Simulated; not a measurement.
Starting geometry of a relaxation: MoF3Cl3, start shape: trigonal prismatic.

```xyz
7

Mo     0.0000     0.0000    -0.1254
Cl     1.9152     0.0000     1.5395
Cl    -0.9576     1.6586     1.5395
Cl    -0.9576    -1.6586     1.5395
F      1.5786     0.0000    -1.4977
F     -0.7893     1.3671    -1.4977
F     -0.7893    -1.3671    -1.4977
```
Charge 0, spin multiplicity 1.

Q: Where does a relaxation with B3LYP (VWN5)-D3(BJ)/def2-TZVP with def2 ECPs, restricted as run take it?

A: After 7 energy evaluations the energy has fallen by 74.6 kcal/mol and the intended bonds are there, in a shape that is trigonal prismatic. The end point (C3v): first-order saddle, 70i cm⁻¹. The lowest imaginary mode moves mainly F5, F6, F7. The symmetry of the start probably held the run here.
Displaced along the imaginary mode, the structure relaxes by a further 10.9 kcal/mol and now the bonds are those of the previous point, in a shape that is octahedral, trans Cl/F, Cl/F, Cl/F (now against before: sorted bond angles differing by up to 45°). The end point (C3v): minimum.

Final geometry:
Distances (Å): Mo1–Cl2 2.273, Mo1–Cl3 2.273, Mo1–Cl4 2.273, Mo1–F5 1.853, Mo1–F6 1.853, Mo1–F7 1.853; angles (°): Cl2–Mo1–Cl3 93.0, Cl2–Mo1–Cl4 93.0, Cl2–Mo1–F5 89.8, Cl2–Mo1–F6 175.9, Cl2–Mo1–F7 89.8, Cl3–Mo1–Cl4 93.0, Cl3–Mo1–F5 89.8, Cl3–Mo1–F6 89.8, Cl3–Mo1–F7 175.9, Cl4–Mo1–F5 175.9, Cl4–Mo1–F6 89.8, Cl4–Mo1–F7 89.8, F5–Mo1–F6 87.2, F5–Mo1–F7 87.2, F6–Mo1–F7 87.2.

Another start of this set ends 1.19 kcal/mol lower at this level (octahedral, trans Cl/Cl, Cl/F, F/F; that end against this one: bond angles, sorted within each kind of ligand pair, differing by up to 91°; C2v). Bonds are judged by distance (1.2 times the sum of covalent radii, 1.32 for bridging hydrogen, 1.5 where pieces are held stiffly; atoms across a flat four-ring of two O, N, S or halogen bridges, and doubly bridged s-block atoms, are not joined).
